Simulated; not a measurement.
Compare A (`CO[SiH](Cl)C#N`) with its isomer B (`N=C1OC1([SiH3])Cl`).

Program: an electronic-structure code. Geometries: PBE0-D4/def2-TZVP. ΔE: electronic, gas phase. CBS: MP2 limit from def2 TZ/QZ plus the TZ coupled-cluster correction, frozen cores. DFT in def2-TZVPP. Each species was taken in one conformer, which may not be the lowest.

A:

```xyz
10

C    -0.153   -0.801   -1.359
O    -0.238   -1.014    0.041
Si    0.263   -0.004    1.191
Cl    2.266    0.356    1.106
C    -0.546    1.642    0.939
N    -1.074    2.649    0.758
H    -0.668   -1.625   -1.850
H     0.890   -0.786   -1.684
H    -0.633    0.140   -1.641
H    -0.107   -0.557    2.499
```

B:

Z-matrix (Å, degrees):
```
C
Si 1 1.892
C 1 1.432 2 125.0
Cl 1 1.749 2 114.2 3 -160.4
O 1 1.492 2 115.8 3 63.6
H 2 1.480 1 107.7 3 101.0
H 2 1.482 1 107.5 3 -19.2
H 2 1.481 1 107.6 3 -139.3
N 3 1.240 1 151.7 2 -82.0
H 9 1.019 3 112.0 1 -178.4
```

(1) Which is lower in electronic energy at CCSD(T)/CBS, and by how much? (An estimate is asked.)

(2) Give E(B) − E(A) in kJ/mol with HF/def2-TZVPP, BLYP-D4, PBE-D4, MP2/def2-TZVPP, PBE0-D4, CCSD/def2-TZVPP, r2SCAN-D4. (An estimate is asked.)

(3) Does the order hold for the free energy at 298.15 K (harmonic terms from PBE0-D4)? (Estimate.)

Largest T1 diagnostic: 0.015.

Answers

(1) Computed: A, by 438.6 kJ/mol.

(2) The program gave: HF/def2-TZVPP 490.8, BLYP-D4 399.6, PBE-D4 363.5, MP2/def2-TZVPP 445.5, PBE0-D4 388.5, CCSD/def2-TZVPP 447.6, r2SCAN-D4 397.8. None reverses the order clearly.

(3) Computed: Yes: G(B) − G(A) = +427.8 kJ/mol, for one conformer each.

From PBE to PBE0 (25 % exact exchange), in def2-TZVPP and without D4, E(B) − E(A) moves by +24.7 kJ/mol. At CCSD(T), def2-SVP lies −30.6 kJ/mol from the extrapolated value and def2-TZVPP −3.0 kJ/mol.

Wall-clock times of runs on species here (10 atoms): BLYP-D4/def2-TZVPP single point (2 runs), 1.4 to 2.4 s each; PBE-D4/def2-TZVPP single point (2 runs), 1.6 to 2.9 s each; r2SCAN-D4/def2-TZVPP single point (2 runs), 2.8 to 5.5 s each; CCSD(T)/def2-SVP single point (2 runs), 4.5 to 7.5 s each; PBE0-D4/def2-TZVP vibrational analysis (2 runs), 1.7 to 3 min each; CCSD(T)/def2-TZVPP single point (2 runs), 56 s to 3.8 min each. They ran on 4 threads of Arm Neoverse V1 or Intel Xeon 6975P-C. The hosts were shared with other jobs. The program was a development build.
